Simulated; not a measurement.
The same path of FH3OSi + H3P (10 atoms, charge 0, multiplicity 1) was run twice with different band settings. Lost on the way: Si1–H2, P7–H10. Made: Si1–P7, H2–H10.

All numbers below come from RKS PBE0-D4/6-31G*.

Relaxed end points:

```xyz
10
Properties=species:S:1:pos:R:3
Si -0.250 0.427 -0.134
H -0.084 0.707 1.318
F 1.234 0.356 -0.752
H -1.012 1.478 -0.841
O -1.068 -0.975 -0.394
H -0.758 -1.748 0.092
P 1.796 -2.857 1.377
H 0.740 -3.503 0.670
H 2.038 -1.912 0.344
H 0.917 -1.991 2.089
```

```xyz
10
Properties=species:S:1:pos:R:3
Si 0.279 -0.406 -0.430
H -0.080 -0.038 2.991
F 1.071 0.236 -1.677
H -0.159 0.680 0.474
O -1.117 -1.119 -0.942
H -1.032 -1.921 -1.471
P 1.759 -1.772 0.573
H 0.770 -2.536 1.253
H 1.851 -2.674 -0.526
H 0.211 -0.467 3.525
```

Common settings: movable images 7; climbing image yes; optimiser quadratic models (default); start path through a guess of the saddle point; force threshold 0.05 eV/Å; end points relaxed.

| run | spring | iteration limit |
| --- | --- | --- |
| 1 | 5.0 eV/Å² | 58 |
| 2 | 2.0 to 10.0 eV/Å², energy-weighted | 60 |

(1) What does each run give, and how far can it be trusted?

Results:

(1) Run 1: converged after 19 iterations, highest image 2.833 eV above the first end. Neighbouring images differ by up to 2.1 eV, so the band resolves the path poorly. A vibrational analysis at the climbing image gives one clearly imaginary mode, 1313i cm⁻¹: a first-order saddle point.
Run 2: converged after 22 iterations, highest image 2.833 eV above the first end. Neighbouring images differ by up to 1.4 eV, so the band resolves the path poorly. Another band between the same ends (7 images) ends at a top of the same energy, where a vibrational analysis finds 1 clearly imaginary mode.
The orbitals stay closed-shell, which can raise the energy where a bond breaks towards radicals; this wasn't checked here.

Wall times: PBE0-D4/6-31G* relaxation (2 runs, 10 atoms), 81 s to 1.7 min each; PBE0-D4/6-31G* vibrational analysis, 2.6 min; PBE0-D4/6-31G* path search (2 runs, 10 atoms), 8.4 to 9.8 min each. They ran on one thread of Arm Neoverse V1. Launch command: `dft run input.yaml --threads 1 --pin off --max-ram 2048MiB --backend cpu --events-out ev --progress --plain --runs-dir out`. This isn't a like-for-like benchmark. The hosts were shared, and the program was a development build.
